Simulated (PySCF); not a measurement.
Identify the unknown among the candidates.

All candidates are C5H8OSi.

* Triplet: lowest triplet excitation (Tamm–Dancoff): 3.55 eV [TDA wB97X-D/def2-SVPD]
* UV, first state: lowest singlet excitation: 5.51 eV (225 nm, f = 0.444) [TDDFT wB97X-D/def2-SVPD]
* Dipole: 0.44 D [wB97X-D/def2-SVPD]
* Rotational structure: rotational constants A, B, C: 13.228, 0.659, 0.634 GHz [GFN2-xTB]
* Polarisability: 95.5 au [wB97X-D/def2-SVPD]

Electronic properties: PySCF, gas phase, density fitting. Levels stand in brackets. Isolated species at its GFN2-xTB geometry (one conformer only).

Question: Which candidate is it?
A. `C=C1C=CO[SiH2]C1`
B. `CC#C/C=C/O[SiH3]`
C. `C=C1C=CCO[SiH2]1`
D. `C=C1[SiH2]OC=C1C`

Answer: B. It is `CC#C/C=C/O[SiH3]`. Numbering: `[CH3:1][C:2]#[C:3]/[CH:4]=[CH:5]/[O:6][SiH3:7]`. Its formula, C5H8OSi, gives 3 degrees of unsaturation: 0 rings and 3 π bonds in the structure found. By its constants the optimised geometry is an asymmetric top.

The others, at the same levels:
- `C=C1[SiH2]OC=C1C` fails: its computed lowest singlet excitation is 4.86 eV (255 nm, f = 0.280) (against 5.51 eV), lowest triplet excitation (Tamm–Dancoff) is 2.99 eV (against 3.55 eV) and static isotropic polarisability is 87.2 au (against 95.5 au).
- `C=C1C=CCO[SiH2]1` fails: its computed lowest singlet excitation is 5.66 eV (219 nm, f = 0.556) (against 5.51 eV), lowest triplet excitation (Tamm–Dancoff) is 3.26 eV (against 3.55 eV) and static isotropic polarisability is 88.0 au (against 95.5 au).
- `C=C1C=CO[SiH2]C1` fails: its computed lowest singlet excitation is 5.32 eV (233 nm, f = 0.378) (against 5.51 eV), lowest triplet excitation (Tamm–Dancoff) is 3.28 eV (against 3.55 eV) and static isotropic polarisability is 87.0 au (against 95.5 au).

Each candidate is one conformer, not necessarily the lowest. Dipoles, sizes and rotational constants follow the conformer. The torsions of the flexible species, by atom-mapped SMILES:
- `[CH3:1][C:2]#[C:3]/[CH:4]=[CH:5]/[O:6][SiH3:7]`: C4–C5–O6–Si7 0°

Cost: 4 timed runs behind this (TDDFT wB97X-D/def2-SVPD; inputs of 15 atoms) needed 22 to 73 s of wall time each, on one thread of various AMD EPYC and Arm Neoverse processors. The hosts were shared with other jobs.
